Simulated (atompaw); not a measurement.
PBE PAW (atompaw) dataset for Cl (Z = 17), scalar-relativistic all-electron reference.

```
Element                 : chlorine (Cl)
Generator               : atompaw 4.2.0.5
Type                    : PAW
Functional              : PBE
Relativity              : scalar-relativistic
Frozen core             : [Ne]
Valence charge          : 7
Reference configuration : 3s1.5 3p5.5
Partial waves           : 3s (bound): rc 1.25 bohr; 3s channel at 1.55 Ry: rc 1.25 bohr; 3p (bound): rc 1.40 bohr; 3p channel at 2.35 Ry: rc 1.40 bohr; 3d channel at -0.05 Ry: rc 1.40 bohr
Local potential         : troulliermartins scheme with l = 3 at 0.5 Ry, radius 0.95 bohr
Core correction         : smooth core density matched at 1.40 bohr
Augmentation charge     : sinc compensation charge, radius 1.20 bohr; PAW radius 1.40 bohr; waves and projectors: custom rrkj vanderbiltortho
```

All-electron outer shells of the reference configuration (PBE, scalar-relativistic, ld1.x):

```tsv
shell	level (eV)	outermost node (bohr)	outermost maximum (bohr)
2s	-253.39	0.12	0.36
2p	-192.31	–	0.30
3s	-21.02	0.55	1.27
3p	-8.87	0.53	1.43
```

Task: Estimate the cutoffs (Ry, on a coarse ladder) from which the occupation-weighted sum of valence levels, in a spherical-Bessel basis at the reference potential, stays within 10 and 1 mRy of its value at 400 Ry.

Result: 25 Ry and 45 Ry.

Task: What does a ghost test show?

Result: No extra level below or beside the all-electron valence levels (s, p, d, f tested).

Task: Is the overlap operator S = 1 + Σ q|β⟩⟨β| positive definite (Bessel basis up to 400 Ry)?

Result: Yes: its lowest eigenvalue is 0.41 (s channel).

Cost: the atompaw run behind this took 4.4 s (wall time) on one thread (processor not recorded).
